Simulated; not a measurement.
Results of a calculation; reference values are marked as such.
All-electron atom: Ac4+ in [Hg] 6p5. Level of theory: Dirac Kohn-Sham, BLYP, spin-unpolarised, spherical densities, point nucleus; open shells fill j = l - 1/2 first (a radial shooting solver on a logarithmic mesh with Libxc functionals).

Spin-orbit splittings of the eigenvalues, e(l+1/2) - e(l-1/2), with zeta = 2 splitting/(2l+1) and mean radii in bohr:

shell  occ.  splitting (eV)  zeta (eV)  <r> j=l-1/2  <r> j=l+1/2
2p        6            3252       2168      0.04832      0.05814
3p        6           742.7      495.1       0.1455       0.1632
3d       10           153.1      61.25       0.1410       0.1463
4p        6           190.3      126.9       0.3365       0.3724
4d       10           35.25      14.10       0.3710       0.3819
4f       14           8.879      2.537       0.3761       0.3816
5p        6           42.80      28.53       0.7474       0.8274
5d       10           6.211      2.484       0.9426       0.9717
6p        5           7.520      5.013        1.742        1.934

Cost: the run behind this needed 0.33 s of wall time on one thread (processor not recorded).
